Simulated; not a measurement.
C4H4BN, SMILES `b1ccccn1`. Total charge 0; spin multiplicity 1.

```
atom    x (Å)    y (Å)    z (Å)
  B1  -0.7490  -0.9347  -0.9832
  C2   0.2782  -0.0950  -1.5452
  C3   0.7304   0.5943  -0.4118
  C4   0.2200   0.4125   0.8846
  C5  -0.8025  -0.4952   1.1335
  N6  -1.3453  -1.2363   0.1460
  H7   0.6955   0.0722  -2.5242
  H8   1.5306   1.3187  -0.5455
  H9   0.6309   0.9899   1.7034
 H10  -1.1888  -0.6263   2.1425
```

List the harmonic frequencies (cm⁻¹, unscaled) at PBE0-D4/def2-TZVP. (Estimate.)

Computed: 397, 429, 471, 585, 609, 730, 824, 869, 965, 978, 987, 1027, 1119, 1154, 1254, 1354, 1374, 1485, 1539, 1732, 3151, 3162, 3219, 3278.

Is this a minimum?

Yes, all 24 modes are real.

Give the ideal-gas thermochemistry at 298.15 K and 1 bar (rigid rotor, harmonic oscillator; point group Cs, symmetry number 1).

Zero-point energy 195.5 kJ/mol; H(298) − E = 209.8 kJ/mol; entropy 289.0 J/(mol·K), of which translation 163.0, rotation 106.3, vibration 19.7; G(298) − E = 123.6 kJ/mol.

And at 400, 500, 600, 800 and 1000 K?


```tsv
T (K)	H − E (kJ/mol)	S (J/mol/K)	G − E (kJ/mol)
400	219.1	315.6	92.8
500	230.5	340.9	60.0
600	243.7	365.0	24.7
800	274.1	408.6	-52.8
1000	308.4	446.9	-138.4
```

Wall-clock times of runs on this molecule (10 atoms): PBE0-D4/def2-TZVP relaxation, 23 s; PBE0-D4/def2-TZVP vibrational analysis, 2.4 min. They ran on 4 threads (processor not recorded). The program was a development build.
